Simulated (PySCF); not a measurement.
# [Mn(CN)5]3-: what the settings change

[Mn(CN)5]3-: Mn(II) (d5), charge -3. The structure is a PBE0-D3(BJ)/def2-SVP, IEF-PCM water geometry optimised for multiplicity 6; coordination trigonal bipyramidal, point group C1, metal–donor distances 2.21–2.35 Å.

```
11

Mn    0.0000    0.0000    0.0000
C    -0.0035   -0.0122    2.3548
N     0.0043   -0.0400    3.5257
C    -0.0037   -0.0069   -2.3543
N    -0.0211   -0.0117   -3.5255
C    -1.1054   -1.9165   -0.0025
N    -1.6857   -2.9320   -0.0101
C     2.2159   -0.0047   -0.0052
N     3.3852   -0.0208   -0.0291
C    -1.1106    1.9161   -0.0083
N    -1.7008    2.9259   -0.0229
```

Method (PySCF 2.14, density fitting): CASSCF(5,5) with orbitals averaged over all microstates of the shell, strongly contracted NEVPT2 on the averaged canonical orbitals; basis x2c-TZVPall on the metal, x2c-SVPall elsewhere; spin-free X2C; IEF-PCM water; spin-orbit coupling by state interaction with the mean-field operator over all roots.

Base run: NEVPT2 ground state 6S, next a 2S+1 = 4 state (63 % 4G) at 16824, then a 2S+1 = 4 state (63 % 4G) at 16839 cm⁻¹, B(CASSCF) 1014, ζ 301 cm⁻¹, D -0.32 cm⁻¹, g 2.002 2.002 2.002, μeff(300 K) 5.92 μB.

(1) What happens with the basis x2c-TZVPall on all atoms?

(2) What happens with orbitals averaged over the highest spin alone?

Answers

(1) NEVPT2 ground state 6S, next a 2S+1 = 4 state (64 % 4G) at 17019, then a 2S+1 = 4 state (64 % 4G) at 17034 cm⁻¹, B(CASSCF) 1016, ζ 301 cm⁻¹, D -0.30 cm⁻¹, g 2.002 2.002 2.002, μeff(300 K) 5.92 μB. It took 84 s against 30 s on a shared host of the same kind.

(2) NEVPT2 ground state 6S, next a 2S+1 = 4 state (64 % 4G) at 18413, then a 2S+1 = 4 state (64 % 4G) at 18427 cm⁻¹, B(CASSCF) 1064, ζ 312 cm⁻¹, D -0.26 cm⁻¹, g 2.002 2.002 2.002, μeff(300 K) 5.92 μB.

Hardware used for the timed runs behind this: one thread of Arm Neoverse V2. The machines were shared with other jobs.
